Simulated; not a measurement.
Reactions of C$_{3}$H$_{5}$FO$_{2}$ (`OC=C(O)CF`).

Gas-phase electronic energies from the program, PBE0-D4/def2-TZVP geometries. CCSD(T)/CBS is the MP2 limit (def2-TZVPP, def2-QZVPP) plus CCSD(T) − MP2 in def2-TZVPP, frozen cores. This one scheme is used for every species, atoms too. For atomizations the MP2-based limit and the directly extrapolated one differ by several kJ/mol either way, and by 10 to 25 for some Ge, Se and Sn compounds, so smaller differences from it don't rank the levels. Double bonds are as drawn, so ΔE can hold a change between cis and trans. DFT in def2-TZVPP. Open shells (•) are unrestricted, without spin–orbit coupling. Spin–orbit coupling would lower the free atoms: a little for C, F, O. One conformer a species, not always the lowest.

| reaction | CCSD(T)/CBS(def2) (kJ/mol) |
| --- | --- |
| `O/C=C(/O)CF` + H–F → `O/C=C(\O)F` + `CF` | 45 |
| `O/C=C(/O)CF` + NH₃ → `N/C(O)=C\O` + `CF` | 16 |
| `O/C=C(/O)CF` + `[AlH3]` → `O/C=C(/O)[CH2][AlH2]` + H–F | -107 |
| `O/C=C(/O)CF` → `[CH2]` (triplet) + `O/C=C(\O)F` | 423 |
| `O/C=C(/O)CF` → 3 C• + F• + 5 H• + 2 O• | ? |

Question: Fill in the missing values. (Best estimate.)

Answer: Computed: `O/C=C(/O)CF` → 3 C• + F• + 5 H• + 2 O•: +4471.0 kJ/mol.

Largest T1 diagnostic: 0.013, for `O/C=C(/O)[CH2][AlH2]`.

Wall-clock times of runs on species here (2 to 13 atoms): PBE0-D4/def2-TZVPP single point (9 runs), 0.15 to 3.4 s each; MP2/def2-QZVPP single point (4 runs), 8 to 29 s each. They ran on 2 to 4 threads of various AMD EPYC and Arm Neoverse processors (where recorded). Some hosts were shared with other jobs. The program was a development build.
